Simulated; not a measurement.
Coulomb parameter of the 5f shell of the curium ion Cm+ in the model configuration [Rn] 5f8 7s1, as a second difference U = [E(n + 0.25) + E(n - 0.25) - 2 E(n)] / (0.25)^2 with all orbitals relaxed. "Bare": the charge of the atom changes with n. "Screened": the 7s shell takes up the change at fixed total charge, which measures U(5f,5f) + U(7s,7s) - 2 U(5f,7s). Method: scalar-relativistic Kohn-Sham, BLYP, spin-unpolarised, spherical densities, point nucleus; computed with a radial shooting solver on a logarithmic mesh with Libxc functionals.

\begin{tabular}{lrr}
case & configuration & E - E(n) (eV) \\ \hline
start & [Rn] 5f8 7s1 & 0.000 \\
bare +0.25 & [Rn] 5f8.25 7s1 & -1.972 \\
bare -0.25 & [Rn] 5f7.75 7s1 & 2.698 \\
screened +0.25 & [Rn] 5f8.25 7s0.75 & 0.074 \\
screened -0.25 & [Rn] 5f7.75 7s1.25 & 0.139 \\
\end{tabular}

U(bare) = 11.605 eV, U(screened by 7s) = 3.399 eV, against the Slater integral F0(5f,5f) = 19.457 eV with frozen orbitals.

Cost: 5 timed runs behind this took 0.16 to 0.19 s of wall time each (median 0.18 s), on one thread (processor not recorded).
